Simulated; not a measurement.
The lawrencium ion Lr27+, configuration [Xe] 4f14 5d8.

Calculated with a radial shooting solver on a logarithmic mesh with Libxc functionals: scalar-relativistic Kohn-Sham, SCAN, spin-polarised, spherical densities, finite nucleus; open shells are filled with parallel spins first (spin-orbit coupling, left out, can overturn this in heavy ions); meta-GGA in the generalised Kohn-Sham scheme; Fermi nuclear charge, rms radius 5.95 fm (estimated from 0.836 A^(1/3) + 0.57 fm).

Energy parts (hartree):
| part | energy |
|---|---|
| total | -37215.4790 |
| kinetic | 46333.5301 |
| electron-nucleus | -94469.7903 |
| Hartree | 11473.7527 |
| exchange-correlation | -552.9715 |

Orbitals (lengths in bohr, moments of r in powers of bohr; r(90%) holds 90 % of the orbital's charge):
orbital  occ.  eigenvalue (hartree)      <r>       <r^4>  r(90%)
1s up       1             -5682.747  0.01142   1.045e-07  0.0215
1s down     1             -5682.745  0.01142   1.045e-07  0.0215
2s up       1             -1135.187  0.04788  0.00001343  0.0753
2s down     1             -1135.168  0.04788  0.00001343  0.0753
2p up       3             -904.5484  0.04633  0.00001404  0.0761
2p down     3             -904.5282  0.04633  0.00001404  0.0761
3s up       1             -317.1348   0.1240   0.0004715   0.183
3s down     1             -317.1245   0.1240   0.0004714   0.183
3p up       3             -254.4899   0.1310   0.0006239   0.196
3p down     3             -254.4770   0.1310   0.0006238   0.196
3d up       5             -209.3721   0.1201   0.0004923   0.186
3d down     5             -209.3515   0.1201   0.0004922   0.186
4s up       1             -105.2780   0.2648    0.008904   0.378
4s down     1             -105.2444   0.2649    0.008905   0.378
4p up       3             -84.76282   0.2899     0.01315   0.418
4p down     3             -84.73543   0.2899     0.01314   0.418
4d up       5             -67.42784   0.2988     0.01591   0.440
4d down     5             -67.39477   0.2988     0.01587   0.440
4f up       7             -50.40782   0.2859     0.01505   0.436
4f down     7             -50.37249   0.2858     0.01500   0.435
5s up       1             -43.55345   0.5205      0.1243   0.728
5s down     1             -43.41067   0.5199      0.1239   0.727
5p up       3             -36.49948   0.5779      0.1904   0.810
5p down     3             -36.34208   0.5775      0.1902   0.810
5d up       5             -29.86995   0.6291      0.2755   0.891
5d down     3             -29.71463   0.6292      0.2762   0.892

The highest occupied level is 5d down at -808.58 eV. Spin moment in Bohr magnetons: 2. The electron density at the nucleus is 1.781e+07 e/bohr^3 (large components only). Summed over all electrons, <r^2> = 9.818 bohr^2, which gives a Langevin (diamagnetic) susceptibility term of -7.78 x 10^-6 cm^3/mol. For comparison, the ionisation energy in NIST's Atomic Spectra Database is 814 eV (theoretical). In exact Kohn-Sham theory the highest level is minus the ionisation energy, but local and semilocal functionals leave it too shallow, through self-interaction and a potential that decays too fast; potentials with the right tail come closer.

The calculation behind this took 0.28 s on one thread (processor not recorded).
